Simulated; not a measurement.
Values are calculated unless marked as measured or tabulated.
Question: All-electron atom: neutral neptunium in [Rn] 5f3 6d1 7s2 7p1 (not the ground configuration). Level of theory: Dirac Kohn-Sham, PBEsol, spin-unpolarised, spherical densities, point nucleus; open shells fill j = l - 1/2 first (a radial shooting solver on a logarithmic mesh with Libxc functionals). Some entries of the table are withheld. Estimate them.

orbital  occ.  eigenvalue (Ry)  r(max) (bohr)  <1/r> (bohr^-1)
1s1/2       2        -8739.508       0.007953            125.5
2s1/2       2        -1639.284        0.04772              (1)
2p1/2       2        -1580.902            (2)            31.65
2p3/2       4        -1283.967            (3)            23.07
3s1/2       2        -415.6637         0.1348            11.54
3p1/2       2              (4)            (5)            11.43
3p3/2       4              (6)            (7)            9.156
3d3/2       4        -279.0405         0.1097            9.061
3d5/2       6        -265.2098         0.1144            8.609
4s1/2       2        -106.9872         0.2999            4.945
4p1/2       2        -95.05293         0.2958            4.829
4p3/2       4        -77.05754         0.3306            4.048
4d3/2       4        -58.15148         0.3182            3.870
4d5/2       6        -54.85505         0.3281            3.711
4f5/2       6        -29.99107         0.2783            3.449
4f7/2       8        -29.12377         0.2826            3.389
5s1/2       2        -24.31860         0.6213            2.202
5p1/2       2        -19.64820         0.6387            2.089
5p3/2       4        -15.31565         0.7108            1.799
5d3/2       4         -8.49098         0.7659              (8)
5d5/2       6         -7.84421         0.7893              (9)
6s1/2       2         -4.01099          1.312           0.9403
6p1/2       2         -2.62384          1.425           0.8372
6p3/2       4         -1.87569          1.613           0.7161
5f5/2       3         -0.72071         0.9991            1.012
5f7/2       0         -0.64333          1.018           0.9869
7s1/2       2         -0.41895          3.235           0.3397
6d3/2       1         -0.35933          2.153           0.4726
6d5/2       0         -0.30722          2.256           0.4460
7p1/2       1         -0.18038          3.995           0.2642
7p3/2       0         -0.11853          4.638           0.2241

Answer: 
(1) 2s1/2 <1/r> (bohr^-1): 31.78
(2) 2p1/2 r(max) (bohr): 0.03397
(3) 2p3/2 r(max) (bohr): 0.04304
(4) 3p1/2 eigenvalue (Ry): -389.2115
(5) 3p1/2 r(max) (bohr): 0.1247
(6) 3p3/2 eigenvalue (Ry): -320.5990
(7) 3p3/2 r(max) (bohr): 0.1427
(8) 5d3/2 <1/r> (bohr^-1): 1.579
(9) 5d5/2 <1/r> (bohr^-1): 1.520

The calculation behind this took 0.32 s of wall time on one thread (processor not recorded).
